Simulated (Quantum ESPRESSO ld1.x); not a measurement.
All-electron atom: Rn56+ in [Ar] 3d10 4s2.

Calculated with ld1.x of Quantum ESPRESSO 7.5: scalar-relativistic Kohn-Sham, LDA (Slater exchange, Perdew-Wang correlation), spin-polarised, spherical densities, point nucleus.

Energy parts (hartree):
| part | energy |
|---|---|
| total | -21026.381 |
| kinetic | 24461.839 |
| electron-nucleus | -48733.321 |
| Hartree | 3525.718 |
| exchange-correlation | -280.616 |

Orbitals (lengths in bohr, moments of r in powers of bohr):
orbital  occ.  eigenvalue (hartree)      <r>
1s          2              -3743.12  0.01504
2s          2              -777.982  0.06313
2p          6              -677.913  0.05786
3s          2              -273.896   0.1602
3p          6              -245.332   0.1620
3d         10              -219.266   0.1460
4s          2              -135.518   0.3152

The highest occupied level is 4s at -3687.6 eV. The density falls to 0.001 e/bohr^3 at r = 0.76 bohr.

The calculation behind this needed 0.7 s of wall time on one thread (processor not recorded).
